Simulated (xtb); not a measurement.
H3GeO3, charge +1, singlet, geometry from GFN2-xTB (a state made from the parent by changing its charge); GFN2-xTB run with xtb.

Starting point, a job that works:

Here is a job for xtb.
```
$ xtb mol.xyz --gfn 2 --chrg 1 --uhf 0 --json

# file mol.xyz
7

O     -1.20878838    -0.88143849    -0.65246148
Ge     0.01053814     0.00178949     0.00477151
O     -0.21190247     1.64146400     0.16488531
O      1.31640198    -0.91478443     0.41904547
H     -2.04757636    -0.49179411    -0.94951731
H      0.39377429     2.30248223     0.52591790
H      2.15089263    -0.62988023     0.81915669
```

It converges to -15.24582 Eh.

Edit:
```diff
-$ xtb mol.xyz --gfn 2 --chrg 1 --uhf 0 --json
+$ xtb mol.xyz --gfn 2 --chrg 1 --uhf 0 --charge=0 --json
```

Problem. Predict the outcome of the edited job.

Solution. An option is misspelt. The program ignores the option; the run is otherwise unchanged.

Edit:
```diff
 # file mol.xyz
-7
+8
```

Problem. What does the program do after this edit?

Solution. The first line of the XYZ file counts one atom too many. The program stops before any SCF cycle: `-1- Error: Atom number missmatch in xyz file`.

Edit:
```diff
 # file mol.xyz
-7
+8
+H     0.39377429    2.30248223    0.52591790
```

Problem. Predict the outcome of the edited job.

Solution. The line of atom 6 was pasted twice. The program stops before any SCF cycle: `-1- Found *very* short distance of  0.000E+00 for H6-H7`.

Edit:
```diff
-$ xtb mol.xyz --gfn 2 --chrg 1 --uhf 0 --json
+$ xtb mol.xyz --gfn 3 --chrg 1 --uhf 0 --json
```

Problem. Predict the outcome of the edited job.

Solution. --gfn 3 names no method. The program accepts it and gives the same energy as the correct input, -15.24582 Eh, so here the slip does no harm.
